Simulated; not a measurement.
Values are calculated unless marked as measured or tabulated.
Polarisability of the bohrium ion Bh+, [Rn] 5f14 6d4 7s2, at imaginary frequency. Level of theory: scalar-relativistic Kohn-Sham, LDA (Slater exchange, Perdew-Wang correlation), spin-unpolarised, spherical densities, finite nucleus; Fermi nuclear charge, rms radius 5.97 fm (estimated from 0.836 A^(1/3) + 0.57 fm) (a radial shooting solver on a logarithmic mesh with Libxc functionals). Response by self-consistent Sternheimer equations with the Hartree and adiabatic LDA kernel, the relativistic mass of each level held fixed and spin-orbit coupling left out.

w (hartree)  alpha1(iw) (bohr^3)
0.00266                    31.46
0.0143                     31.42
0.0360                     31.17
0.0697                     30.40
0.118                      28.66
0.186                      25.55
0.280                      21.17
0.413                      16.21
0.605                      11.55
0.892                      7.722
1.35                       4.839
2.12                       2.792
3.59                       1.417
6.94                      0.5622
17.5                      0.1287

Static values: alpha1 = 31.46 bohr^3 (4.662 angstrom^3; uncoupled 61.80). C6 = 340.8, triple-dipole C9 = 7357 atomic units. One-pole (London) frequency 4 C6 / (3 alpha1^2) = 0.459 hartree, against 0.488 for minus the highest occupied eigenvalue.

Time and hardware: the run behind this took 0.96 s of wall time on one thread (processor not recorded).
